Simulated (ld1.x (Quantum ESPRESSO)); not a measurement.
PBE PAW dataset for actinium, scalar-relativistic all-electron reference.

actinium (Ac), PAW, made with ld1.x (Quantum ESPRESSO) 7.5 (PBE, scalar-relativistic). Core [Xe] 4f14 5d10 6s2, reference 6p6 6d1.5 7s1.5 7p0. Waves: 7s (bound): rcut 3.90, rcutus 4.10 bohr; 7s channel at 1.5 Ry: rcut 3.90, rcutus 4.10 bohr; 6p (bound): rcut 3.55, rcutus 3.85 bohr; 7p (bound, empty): rcut 3.55, rcutus 3.85 bohr; 6d (bound): rcut 3.65, rcutus 4.30 bohr; 6d channel at 0.5 Ry: rcut 3.65, rcutus 4.30 bohr; 5f channel at 0.05 Ry: rcut 3.15, rcutus 3.65 bohr; 5f channel at 2.25 Ry: rcut 3.15, rcutus 3.65 bohr. Local part: all-electron potential smoothed inside 3.55 bohr (lloc = -1). Core correction: Bessel-smoothed model core, default radius (core density twice the valence density). Augmentation charge: PSQ, inside the norm-conserving radii.

Q: Is a potential produced?

A: No. ld1.x (Quantum ESPRESSO) 7.5 stopped with "new_paw_hamiltonian: negative rho": the pseudo-density turned negative during the self-consistent test, most likely because a state had been found with a wrong node count and its wave set to zero before. Before that it printed "Warning: n=1, l=0 expected 0 nodes, found 1".

The run behind this lasted 0.6 s of wall time on one thread (processor not recorded).
